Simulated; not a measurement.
## Abstraction of Br: CH2Br2 + SiH(CH3)2 → CH2Br + SiH(CH3)2Br

Species: CH2Br2 (dibromomethane) `BrCBr`, singlet; SiH(CH3)2, doublet; CH2Br `[CH2]Br`, doublet; SiH(CH3)2Br, singlet. A radical takes Br: the energy is the difference in strength between the C–Br bond broken and the Si–Br bond made.

Shapes, held fixed at every level: PBE0-D4/def2-TZVP. Programs: an electronic-structure code. The zero-point and thermal change to 298 K, harmonic and unscaled (PBE0-D4/def2-TZVP), is -5.6 kJ/mol.

```csv
level,kind,ΔH(298 K) (kJ/mol),less CCSD(T)/def2-TZVPP,core time (sum over the molecules)
HF/def2-SVP,Hartree–Fock,-168.6,-30.5,–
PBE-D4/def2-TZVPP,GGA,-124.8,+13.3,25 s
r2SCAN0-D4/def2-TZVPP,global hybrid,-152.2,-14.1,51 s
wB97M-V/def2-TZVPP,range-separated hybrid,-147.7,-9.6,1.7 min
wB97X-V/def2-TZVPP,range-separated hybrid,-145.1,-7.0,78 s
MP2/def2-SVP,perturbation theory,-131.6,+6.5,–
CCSD(T)/def2-TZVPP,coupled cluster or CI,-138.1,0.0,30 min
```

The highest level, CCSD(T)/def2-TZVPP, gives ΔH(298 K) = -138.1 kJ/mol; the levels span -168.6 to -124.8. The column of differences is taken from that level and isn't an error. No measured value is set beside it here. Open shells run unrestricted unless RO is named. Relativity is left out for Br unless named. Correlated rows may include outer-core shells of Br, which these sets cover unevenly. Core time is wall time times threads, on shared x86 and Arm servers, and rough.

Timing: 28 timed runs behind this (inputs of 4 to 11 atoms) needed 1.2 s to 11 min of wall time each (median 6 s), on 2 to 4 threads of Arm Neoverse V1 or Intel Xeon at 2.6 GHz (where recorded). Some hosts were shared with other jobs. The program was a development build.
